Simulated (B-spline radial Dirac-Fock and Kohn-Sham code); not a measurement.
## X-ray scattering factor of No⁶³⁺

System: the No⁶³⁺ ion in the configuration [Kr] 4d3.

Input of the calculation (task.json; shells as n, l, electrons):

```json
{"items": [{
  "Z": 102,
  "q": 63,
  "cfg": [[1, 0, 2], [2, 0, 2], [2, 1, 6], [3, 0, 2], [3, 1, 6], [3, 2, 10], [4, 0, 2], [4, 1, 6], [4, 2, 3]],
  "A": 259,
  "rrms": 5.8989,
  "do": ["scatter"],
  "s": [0.0, 0.07, 0.09, 0.11, 0.14, 0.17, 0.22, 0.27, 0.34, 0.43, 0.53, 0.67, 0.84, 1.05, 1.31, 1.64, 2.06, 2.58, 3.23, 4.05, 5.07, 6.34, 7.94],
  "pz": [0, 0.1, 0.14, 0.2, 0.29, 0.41, 0.59, 0.84, 1.2, 1.7, 2.4, 3.5, 5.0, 7.1, 10.0, 14.0, 21.0, 29.0, 42.0, 60.0, 85.0],
  "hv_scatter": [5000, 8047.8, 10000, 17479.3, 30000, 50000, 500000, 1000000]
}]}
```

Command: `python xray_run.py task.json out`

The computed values come from a radial atomic solver: Dirac-Fock orbitals of the configuration average with a finite nucleus. f₀ is the Fourier transform of the spherical electron density, S the Waller-Hartree incoherent function, and s = sin θ/λ. The electron scattering factor follows from the Mott-Bethe formula f_e = 0.023934 Å⁻¹·(Z − f₀)/s².

```
s (Å⁻¹)      f₀       S  f_e (Å)
      0  39.000   0.000        –
   0.07  38.957   0.040  307.934
   0.09  38.929   0.066  186.364
   0.11  38.893   0.098  124.826
   0.14  38.828   0.159   77.141
   0.17  38.746   0.234   52.385
   0.22  38.577   0.389   31.363
   0.27  38.365   0.581   20.892
   0.34  38.002   0.908   13.250
   0.43  37.425   1.421    8.359
   0.53  36.651   2.095    5.568
   0.67  35.362   3.184    3.553
   0.84  33.547   4.655    2.322
   1.05  31.064   6.565    1.540
   1.31  27.876   8.904    1.034
   1.64  24.053  11.666    0.694
   2.06  20.014  14.776    0.462
   2.58  16.400  17.987    0.308
   3.23  13.300  21.095    0.203
   4.05  10.344  24.107    0.134
   5.07   7.596  27.104    0.088
   6.34   5.687  29.964    0.057
   7.94   4.638  32.455    0.037
```

f₀ starts at the number of electrons, 39, and has fallen to half at s ≈ 2.13 Å⁻¹. The sum of ⟨r²⟩ over the electrons is 1.198 bohr². For an ion f_e diverges as s goes to zero, because of the net charge.
